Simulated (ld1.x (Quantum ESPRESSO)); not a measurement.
Pseudopotential generation for barium (Ba): TM, PBE, fully relativistic.

Ba (Z = 56), norm-conserving Troullier–Martins (Kleinman–Bylander form), made with ld1.x (Quantum ESPRESSO) 7.5 (PBE, fully relativistic). Core [Kr] 4d10, reference 5s2 5p6 5d0 6s2 6p0. Waves: 5s (bound): rc 1.90 bohr; 5d (bound, empty): rc 2.75 bohr; 5p (bound): rc 0.65 bohr. Local part: the p channel. Core correction: Bessel-smoothed model core inside 0.35 bohr.

Open shells are filled in proportion to 2j + 1 (rel_dist='average').

Occupied shells without a wave of their own: 6s. They enter only through the test configuration that unscreens the potential, and ld1.x also counts them in the model core charge.

All-electron outer shells of the reference configuration (PBE, scalar-relativistic, ld1.x):

```json
{"shell": "4p", "level (eV)": "-181.00", "outermost node (bohr)": "0.35", "outermost maximum (bohr)": "0.65"}
{"shell": "4d", "level (eV)": "-89.68", "outermost node (bohr)": "0.32", "outermost maximum (bohr)": "0.70"}
{"shell": "5s", "level (eV)": "-33.67", "outermost node (bohr)": "0.80", "outermost maximum (bohr)": "1.47"}
{"shell": "5p", "level (eV)": "-18.74", "outermost node (bohr)": "0.86", "outermost maximum (bohr)": "1.67"}
{"shell": "6s", "level (eV)": "-3.23", "outermost node (bohr)": "1.97", "outermost maximum (bohr)": "4.16"}
{"shell": "5d", "level (eV)": "-2.02", "outermost node (bohr)": "1.00", "outermost maximum (bohr)": "2.49"}
{"shell": "6p", "level (eV)": "-1.24", "outermost node (bohr)": "2.36", "outermost maximum (bohr)": "5.40"}
```

Problem. Does this generation succeed?

Solution. No. ld1.x (Quantum ESPRESSO) 7.5 stopped with "run_pseudo: Errors in PS-KS equation": the pseudo-atom solver did not find the valence states with the expected number of nodes, which is the usual sign of a ghost state. The 5p radius of 0.65 bohr lies inside the outermost node of the all-electron wave at 0.86 bohr. Before that it printed "Warning: n=2, l=1 expected 0 nodes, found 1".

Time and hardware: the calculation behind this lasted 0.77 s of wall time on one thread (processor not recorded).
